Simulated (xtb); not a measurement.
xtb input:

```bash
xtb mol.xyz --gfn 2 --sp --chrg 1 --uhf 2
```
mol.xyz:
```
3

In     0.00000000     0.00000000     0.00000000
O     -0.00000000    -0.00000000    -1.87774827
O      0.00000000     0.00000000     1.87774827
```

Problem. What final total energy does it print?

Solution. -8.51439 Eh (GFN2-xTB).
